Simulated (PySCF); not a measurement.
Geometry:
```csv
atom,x (Å),y (Å),z (Å)
C1,-2.168,0.446,0.092
S2,-1.107,-0.864,-0.447
O3,-1.422,-2.029,0.330
O4,-1.155,-0.900,-1.882
C5,0.494,-0.319,0.023
C6,1.292,0.562,-0.750
C7,2.490,0.804,-0.151
S8,2.637,-0.034,1.331
C9,1.094,-0.726,1.180
H10,-3.179,0.149,-0.191
H11,-2.089,0.549,1.173
H12,-1.888,1.368,-0.416
H13,0.989,0.962,-1.707
H14,3.300,1.422,-0.508
H15,0.698,-1.409,1.916
```

Geometry: PBE0-D3(BJ)/def2-TZVP; GIAO absolute shieldings from PySCF 2.14, gas phase, non-relativistic, averaged over equivalent atoms.

At KT3/pcSseg-2 (422 basis functions):
```csv
atoms,σ (ppm)
C5,40.1
C9,54.4
C6,57.7
C7,58.7
C1,138.0
S2,238.7
S8,285.9
O3/O4,117.4
H15,23.77
H13,24.09
H14,24.40
H10/H11/H12,28.98
```

Question: Predict the values at wB97X-D/pcSseg-2 on the same geometry.

Answer: 
| atoms | σ at wB97X-D/pcSseg-2 | change |
| --- | --- | --- |
| C5 | 30.3 | -9.8 |
| C9 | 39.1 | -15.3 |
| C6 | 47.9 | -9.8 |
| C7 | 45.8 | -12.9 |
| C1 | 138.5 | +0.5 |
| S2 | 193.9 | -44.8 |
| S8 | 243.4 | -42.5 |
| O3/O4 | 127.1 | +9.7 |
| H15 | 23.37 | -0.40 |
| H13 | 23.93 | -0.16 |
| H14 | 24.12 | -0.28 |
| H10/H11/H12 | 29.05 | +0.07 |

The largest change is at S2 (sulfone sulfur). Cost: 422 basis functions. The order of the carbon signals changes between the two levels.

Wall times with 15 atoms in the input: KT3/pcSseg-2 NMR shielding, 2.5 min; wB97X-D/pcSseg-2 NMR shielding, 3.2 min. They ran on 2 threads of AMD EPYC 7R43. The times give a sense of scale, and aren't a controlled comparison. The hosts were shared, so the times are rough.
